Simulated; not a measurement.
Task: Spin polarisation of the 5p3 shell in neutral antimony. Start: [Kr] 4d10 5s2 5p(up 1.5, down 1.5); electrons of 5p are moved from spin down to spin up, other shells keep equal spins. Calculated with a radial shooting solver on a logarithmic mesh with Libxc functionals: scalar-relativistic Kohn-Sham, r2SCAN, spin-polarised, spherical densities, finite nucleus; meta-GGA in the generalised Kohn-Sham scheme; Fermi nuclear charge, rms radius of each element as measured or else 0.836 A^(1/3) + 0.57 fm. Estimate the energy gained and the exchange splitting at a moment of 3 Bohr magnetons.

Result: At moment 3 the spin-polarisation energy is -1.997 eV and the 5p exchange splitting 2.997 eV, that is 0.999 eV per Bohr magneton; E = -I m^2/4 would give I = 0.888 eV.

Cost: of two timed runs behind this, the shorter took 0.27 s of wall time and the longer 0.3 s, on one thread (processor not recorded).
